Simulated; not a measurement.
Isoelectronic series with 18 electrons, all held in the configuration [Ar], which need not be the ground one along the series. Method: scalar-relativistic Kohn-Sham, LDA (Slater exchange, Perdew-Wang correlation), spin-unpolarised, spherical densities, point nucleus; computed with a radial shooting solver on a logarithmic mesh with Libxc functionals. Total energies (hartree) and orbital eigenvalues (eV):

Ar: E (hartree) -527.80919; 3p -10.3846; 3s -24.2631
Fe8+: E (hartree) -1249.56572; 3p -220.3250; 3s -255.5878
Se16+: E (hartree) -2297.45053; 3p -631.9398; 3s -692.4764
Mo24+: E (hartree) -3681.13884; 3p -1243.415; 3s -1336.482
Sn32+: E (hartree) -5414.46615; 3p -2057.900; 3s -2195.908
Ce40+: E (hartree) -7515.8520; 3p -3080.268; 3s -3283.013
Dy48+: E (hartree) -10009.4042; 3p -4316.802; 3s -4614.555
W56+: E (hartree) -12926.6857; 3p -5775.197; 3s -6213.158
Pb64+: E (hartree) -16309.5469; 3p -7464.647; 3s -8109.608
Th72+: E (hartree) -20214.8733; 3p -9395.982; 3s -10346.74
Cf80+: E (hartree) -24723.1016; 3p -11581.82; 3s -12986.40
Sg88+: E (hartree) -29955.0131; 3p -14036.72; 3s -16123.13
Fl96+: E (hartree) -36109.6649; 3p -16777.21; 3s -19914.73

Cost: 13 timed runs behind this needed 0.04 to 0.09 s of wall time each (median 0.06 s), on one thread (processor not recorded).
